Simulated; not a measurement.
Results of a calculation; reference values are marked as such.
The protactinium ion Pa82+, configuration [He] 2s2 2p5. Level of theory: Dirac Kohn-Sham, relativistic LDA (MacDonald-Vosko exchange, VWN5 correlation), spin-unpolarised, spherical densities, finite nucleus; open shells fill j = l - 1/2 first; Fermi nuclear charge, rms radius 5.6995 fm (a radial shooting solver on a logarithmic mesh with Libxc functionals).

Unscreened Slater integrals over Kohn-Sham orbitals (hartree). Large and small components are both included. Empty in this configuration: 3s1/2.

F0(2p3/2,2p3/2): 16.423
F2(2p3/2,2p3/2): 7.8162
F0(2p3/2,2p1/2): 17.891
G2(2p3/2,2p1/2): 7.4095
F0(2p3/2,2s1/2): 16.079
G1(2p3/2,2s1/2): 9.0947
F0(2p3/2,1s1/2): 22.380
G1(2p3/2,1s1/2): 3.6534
F0(2p3/2,3s1/2): 8.5234
G1(2p3/2,3s1/2): 0.90406
F0(2p1/2,2p1/2): 20.012
F0(2p1/2,2s1/2): 17.506
G1(2p1/2,2s1/2): 8.6279
F0(2p1/2,1s1/2): 28.125
G1(2p1/2,1s1/2): 4.5055
F0(2p1/2,3s1/2): 8.8492
G1(2p1/2,3s1/2): 0.92954
F0(2s1/2,2s1/2): 16.035
F0(2s1/2,1s1/2): 23.572
G0(2s1/2,1s1/2): 3.1316
F0(2s1/2,3s1/2): 8.5234
G0(2s1/2,3s1/2): 0.87423
F0(1s1/2,1s1/2): 68.881
F0(1s1/2,3s1/2): 10.405
G0(1s1/2,3s1/2): 0.76969
F0(3s1/2,3s1/2): 6.5671

The calculation behind this took 0.04 s on one thread (processor not recorded).
